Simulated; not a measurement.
Cm5+, configuration [Rn] 5f5.

Method: scalar-relativistic Kohn-Sham, BLYP, spin-polarised, spherical densities, finite nucleus; open shells are filled with parallel spins first (spin-orbit coupling, left out, can overturn this in heavy ions); Fermi nuclear charge, rms radius 5.8153 fm; computed with a radial shooting solver on a logarithmic mesh with Libxc functionals.

Energy parts (hartree):
part                       energy
total                 -31195.8909
kinetic                37331.3632
electron-nucleus      -79346.3081
Hartree                11328.0637
exchange-correlation    -509.0097

Orbitals (lengths in bohr, moments of r in powers of bohr):
| orbital | occ. | eigenvalue (hartree) | <r^4> | <1/r> |
|---|---|---|---|---|
| 1s down | 1 | -4732.278 | 1.557e-07 | 132.6 |
| 1s up | 1 | -4732.278 | 1.557e-07 | 132.6 |
| 2s up | 1 | -901.5239 | 0.00002087 | 31.29 |
| 2s down | 1 | -901.5232 | 0.00002087 | 31.29 |
| 2p up | 3 | -738.2236 | 0.00001984 | 25.51 |
| 2p down | 3 | -738.2229 | 0.00001984 | 25.51 |
| 3s up | 1 | -232.5163 | 0.0007340 | 11.49 |
| 3s down | 1 | -232.4910 | 0.0007339 | 11.49 |
| 3p up | 3 | -187.6270 | 0.0009043 | 9.879 |
| 3p down | 3 | -187.6004 | 0.0009042 | 9.880 |
| 3d up | 5 | -151.0848 | 0.0007023 | 9.118 |
| 3d down | 5 | -151.0639 | 0.0007021 | 9.119 |
| 4s up | 1 | -62.43746 | 0.01450 | 5.030 |
| 4s down | 1 | -62.42111 | 0.01450 | 5.029 |
| 4p up | 3 | -47.79008 | 0.02056 | 4.377 |
| 4p down | 3 | -47.77644 | 0.02055 | 4.376 |
| 4d up | 5 | -33.89677 | 0.02550 | 3.952 |
| 4d down | 5 | -33.88158 | 0.02546 | 3.952 |
| 4f up | 7 | -19.50124 | 0.02737 | 3.614 |
| 4f down | 7 | -19.47696 | 0.02728 | 3.614 |
| 5s up | 1 | -15.94893 | 0.2461 | 2.303 |
| 5s down | 1 | -15.86847 | 0.2441 | 2.310 |
| 5p up | 3 | -11.31600 | 0.4073 | 1.977 |
| 5p down | 3 | -11.21278 | 0.4039 | 1.983 |
| 5d up | 5 | -6.65272 | 0.7798 | 1.661 |
| 5d down | 5 | -6.53158 | 0.7775 | 1.666 |
| 6s up | 1 | -4.09884 | 4.924 | 1.024 |
| 6s down | 1 | -3.99451 | 5.096 | 1.014 |
| 6p up | 3 | -2.88148 | 10.29 | 0.8363 |
| 6p down | 3 | -2.80520 | 10.83 | 0.8236 |
| 5f up | 5 | -2.35112 | 3.564 | 1.182 |
| 5f down | 0 | -2.23152 | 3.870 | 1.172 |

The highest occupied level is 5f up at -63.977 eV. The electron density at the nucleus is 9.655e+06 e/bohr^3 (large components only). Summed over all electrons, <r^2> = 42.86 bohr^2, which gives a Langevin (diamagnetic) susceptibility term of -33.9 x 10^-6 cm^3/mol. Spin moment in Bohr magnetons: 5. The spin density at the nucleus is -17.26 e/bohr^3 (1s 0.06, 2s -2.66, 3s -19.38, 4s 18.45, 5s -72.95, 6s 59.24).

Cost: the run behind this took 0.36 s on one thread (processor not recorded).
